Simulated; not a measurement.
Stretching the Mg1–H2 bond in H2Mg (SMILES [MgH2]) (multiplicity 1 held, fragments rigid). Energies count from the point at 1.700 Å.
Geometry at that point (charge 0, multiplicity 1):
```tsv
atom	x (Å)	y (Å)	z (Å)
Mg	0.0000	0.0000	0.0000
H	0.0000	0.0000	-1.6998
H	0.0000	0.0000	1.6998
```

R- and RO- levels are restricted; in cc, def2 and unpolarised 6-31G sets they are followed outwards from rest. U- levels take the lowest unrestricted solution at each point, which mixes spins at long bonds. Full CI gives the lowest state of the spin. Curves can end on different states.

Correlated levels freeze the cores.

Programs: an electronic-structure code (Gaussian orbitals). Each number belongs to the level named beside it.

The comparison value is 71.97 kcal/mol (FCI/def2-TZVPP). Full CI is exact for the correlated electrons in its own basis alone.

### Question
Order these levels by the size of their error in the energy at R = 5.439 Å, against full CI in the same basis, smallest first: R-CCSD(T)/def2-TZVPP, U-HF/def2-TZVPP, U-SCS-MP2/def2-TZVPP, U-CCSD/def2-TZVPP, R-CCSD/def2-TZVPP. Give each level's value less the comparison value.

### Answer
U-CCSD/def2-TZVPP (0.03 kcal/mol), U-SCS-MP2/def2-TZVPP (-0.76 kcal/mol), R-CCSD/def2-TZVPP (3.28 kcal/mol), R-CCSD(T)/def2-TZVPP (-4.30 kcal/mol), U-HF/def2-TZVPP (-20.19 kcal/mol)

With the bond this far stretched, R-CCSD ends too high and R-CCSD(T) falls below full CI: this is a failure of coupled cluster on a closed-shell reference, and neither gives the bond's true energy.

Doubts at one or more of the structures used: other coupled-cluster roots lie near (R-CCSD(T)/def2-TZVPP, R-CCSD/def2-TZVPP); T1 above 0.05 (R-CCSD(T)/def2-TZVPP, R-CCSD/def2-TZVPP); a restricted determinant that unrestricted orbitals would lower (R-CCSD(T)/def2-TZVPP, R-CCSD/def2-TZVPP); a spin-contaminated determinant (U-HF/def2-TZVPP, U-SCS-MP2/def2-TZVPP, U-CCSD/def2-TZVPP).

The program is a quantum-chemistry and plane-wave code.
